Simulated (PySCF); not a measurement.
# MP2, SCS-MP2 and SOS-MP2 from spin components

System: CHO, charge +1, singlet, geometry from GFN2-xTB (a state made from the parent by changing its charge). Level: MP2/aug-cc-pVDZ in PySCF. Sums are taken with unrounded values, so a last digit can differ.

Here is a job for PySCF.
```python
from pyscf import gto, scf, mp

mol = gto.M(
    atom='''
C    -0.00000000   -0.00000000   -0.50846059
O     0.00000000    0.00000000    0.58213056
H    -0.00000000   -0.00000000   -1.60628100
''',
    basis='aug-cc-pvdz',
    charge=1,
    verbose=5,
)

mf = scf.RHF(mol)
mf.kernel()

pt = mp.MP2(mf)
pt.kernel()
print('E(MP2) = %.10f' % pt.e_tot)
```

It gave an SCF energy of -112.983380 Eh, a same-spin correlation energy of -0.079837 Eh and an opposite-spin one of -0.229761 Eh.

Task: Work out the MP2, SCS-MP2 (6/5 and 1/3) and SOS-MP2 (1.3 and 0) correlation and total energies.

Result: MP2: -0.229761 + (-0.079837) = -0.309598 Eh, total -113.292978 Eh, as the program printed. SCS-MP2: 1.2 × (-0.229761) + (-0.079837)/3 = -0.302326 Eh, total -113.285706 Eh. SOS-MP2: 1.3 × (-0.229761) = -0.298690 Eh, total -113.282070 Eh. Opposite spins carry 74 % of the MP2 correlation; same-spin pairs are already kept apart by exchange.
